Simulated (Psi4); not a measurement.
C2H5AlCl2 (SMILES C[CH2][Al]([Cl])[Cl]), singlet, at a GFN2-xTB geometry (such geometries of metal compounds can be far from the true shape).

Here is a job for Psi4.
```
memory 2 GB

molecule mol {
0 1
  Al    0.088375    0.174829    0.078529
  Cl   -0.103562   -1.599289    1.057045
  Cl    0.981620    1.723098    1.052573
  C    -0.582508    0.403375   -1.799617
  C    -1.225479   -0.864818   -2.374069
  H     0.240003    0.722202   -2.452214
  H    -1.305547    1.227847   -1.838606
  H    -2.075260   -1.175715   -1.769072
  H    -0.512367   -1.687033   -2.389566
  H    -1.574758   -0.696164   -3.392809
}

set basis def2-svpd
set reference rks

energy('pbe0')
print_variables()
```

### Question
What number of basis functions does PBE0/def2-SVPD (Psi4 1.11) give?

### Answer
158

### Question
What total energy does PBE0/def2-SVPD give?

### Answer
-1241.281163 Ha

### Question
What is the computed dipole moment (PBE0/def2-SVPD)?

### Answer
1.75 D

### Question
What nuclear repulsion energy does PBE0/def2-SVPD give?

### Answer
319.0514 Eh
